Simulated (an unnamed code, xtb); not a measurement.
# C4H8OS2: 8 structures ranked

8 gas-phase structures of C4H8OS2, from a drawn sample of its isomers (lower ones may exist). Each was relaxed with GFN2-xTB; where two conformers were screened, the lower at r2SCAN-D4/def2-SVP is listed:

A. `CC(=S)OCCS`, a singlet
B. `C=C(OC)SSC`, a singlet
C. `CSS[C@H](C)C=O`, a singlet
D. `CCSSCC=O`, a singlet
E. `S[C@@H]1COC[C@H]1S`, a singlet
F. `C1COCSSC1`, a singlet
G. `C=CSSCOC`, a singlet
H. `S[C@@H]1COC[C@@H]1S`, a singlet

Task: Which do you expect lowest at r2SCAN-D4/def2-SVP, and how would the others follow?

Result: Calculated order at r2SCAN-D4/def2-SVP: A (0.0), F (1.6), C (2.0), D (2.7), H (6.9), E (8.4), B (19.7), G (26.1) kcal/mol. Less than 1 kcal/mol parts F and C; C and D, so the order within those pairs means little. CCSD(T)/def2-SVP + ΔMP2/def2-TZVPP after further relaxation puts C lowest instead.

Energies above the lowest of each column, in kcal/mol; the last columns are at PBE0-D3(BJ)/def2-SVP geometries and were run for some of them only (a dash: not run or not comparable):

```json
{"structure": "A", "GFN2-xTB": "16.5", "HF/STO-3G": "33.8", "r2SCAN-D4/def2-SVP": "0.0", "PBE0-D3(BJ)/def2-SVP": "1.6", "CCSD(T)/def2-SVP + ΔMP2/def2-TZVPP": "3.6"}
{"structure": "F", "GFN2-xTB": "0.0", "HF/STO-3G": "0.0", "r2SCAN-D4/def2-SVP": "1.6", "PBE0-D3(BJ)/def2-SVP": "0.0", "CCSD(T)/def2-SVP + ΔMP2/def2-TZVPP": "2.6"}
{"structure": "C", "GFN2-xTB": "17.2", "HF/STO-3G": "27.4", "r2SCAN-D4/def2-SVP": "2.0", "PBE0-D3(BJ)/def2-SVP": "2.2", "CCSD(T)/def2-SVP + ΔMP2/def2-TZVPP": "0.0"}
{"structure": "D", "GFN2-xTB": "15.7", "HF/STO-3G": "27.4", "r2SCAN-D4/def2-SVP": "2.7", "PBE0-D3(BJ)/def2-SVP": "2.6", "CCSD(T)/def2-SVP + ΔMP2/def2-TZVPP": "0.5"}
{"structure": "H", "GFN2-xTB": "13.7", "HF/STO-3G": "9.7", "r2SCAN-D4/def2-SVP": "6.9", "PBE0-D3(BJ)/def2-SVP": "3.9", "CCSD(T)/def2-SVP + ΔMP2/def2-TZVPP": "7.3"}
{"structure": "E", "GFN2-xTB": "12.7", "HF/STO-3G": "10.2", "r2SCAN-D4/def2-SVP": "8.4", "PBE0-D3(BJ)/def2-SVP": "5.4", "CCSD(T)/def2-SVP + ΔMP2/def2-TZVPP": "–"}
{"structure": "B", "GFN2-xTB": "21.8", "HF/STO-3G": "36.0", "r2SCAN-D4/def2-SVP": "19.7", "PBE0-D3(BJ)/def2-SVP": "–", "CCSD(T)/def2-SVP + ΔMP2/def2-TZVPP": "–"}
{"structure": "G", "GFN2-xTB": "28.4", "HF/STO-3G": "43.6", "r2SCAN-D4/def2-SVP": "26.1", "PBE0-D3(BJ)/def2-SVP": "–", "CCSD(T)/def2-SVP + ΔMP2/def2-TZVPP": "–"}
```

CCSD(T)/def2-SVP + ΔMP2/def2-TZVPP puts C lowest of those it was run on, with D within 1 kcal/mol; GFN2-xTB picks F, HF/STO-3G picks F, r2SCAN-D4/def2-SVP picks A, PBE0-D3(BJ)/def2-SVP picks F. CCSD(T)/def2-SVP + ΔMP2/def2-TZVPP orders those it was run on as C (0.0), D (0.5), F (2.6), A (3.6), H (7.3) kcal/mol. Less than 1 kcal/mol parts C and D; F and A, so the order within those pairs means little. Flexible structures stand in one conformer each, not always the lowest. Frequencies (GFN2-xTB) were run for A, C, D, F, H alone. The ΔMP2 step shifts differences by up to 6.3 kcal/mol, which makes them less sure. ΔMP2 is the change of the MP2 energy from the smaller to the larger basis.

Over these structures GFN2-xTB departs from r2SCAN-D4/def2-SVP by 5.7 kcal/mol on average once a common shift is removed. The r2SCAN-D4/def2-SVP energy: about 1.9 s on a shared host (unnamed code).

Hardware used for the timed runs behind this: 4 threads of Intel Xeon Platinum 8175M (Skylake/Cascade Lake). The machines were shared, and the unnamed code was a development build.
